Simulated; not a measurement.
Reactions of CH6NO2Sc (`C[O][Sc]([NH2])[OH]`).

Isolated molecules relaxed with PBE0-D4/def2-TZVP; ΔE leaves out vibrations. CCSD(T)/CBS adds triple-zeta CCSD(T) − MP2 to the extrapolated MP2 energy (def2 sets, frozen cores). This one scheme is used for every species. DFT in def2-TZVPP. B3LYP here is the variant with VWN-RPA as its local correlation; programs differ in this. Elements past krypton have def2 core potentials. For In, Sc outer-core shells are correlated without core-valence functions, which leaves a few kJ/mol of doubt a bond. Scalar relativity is left out up to krypton. Each species was taken in one conformer, which may not be the lowest.

```csv
reaction,PBE-D4 (kJ/mol),r2SCAN-D4 (kJ/mol),CCSD/CBS(def2) (kJ/mol),B3LYP-D4 (kJ/mol)
`C[O][Sc]([NH2])[OH]` + `OBSCO` → `CB(O)SCO` + `[NH2][Sc]([OH])[OH]`,-93,-97,-96,-88
`C[O][Sc]([NH2])[OH]` + `CO[SiH2]F` → `[NH2][Sc]([OH])[F]` + `CO[SiH2]OC`,-14,-12,-3,-12
`C[O][Sc]([NH2])[OH]` + `CC[O][InH2]` → `CC(C)[O][InH2]` + `[NH2][Sc]([OH])[OH]`,-64,-68,-73,-63
`C[O][Sc]([NH2])[OH]` + HCl → `C[O][Sc]([OH])[Cl]` + NH₃,-122,-130,-126,-125
`C[O][Sc]([NH2])[OH]` + `F[CH2][AlH][O][SiH3]` → `[NH2][Sc]([OH])[O][SiH3]` + `C[O][AlH][CH2]F`,3,3,2,3
```

**Question.** Give the CCSD(T)/CBS values in the same order. (Estimate.)

**Answer.** Computed: -97, -3, -74, -125, 2 kJ/mol.

Largest T1 diagnostic: 0.016, for `CC[O][InH2]`.

Wall times of runs on species here: PBE0-D4/def2-TZVP vibrational analysis (11 runs), 1.5 s to 5.3 min each. They ran on 2 to 4 threads of various AMD EPYC, Arm Neoverse and Intel Xeon processors (where recorded), plus one NVIDIA H100 GPU for 3 of the runs. Some shared hosts and GPUs; development build.
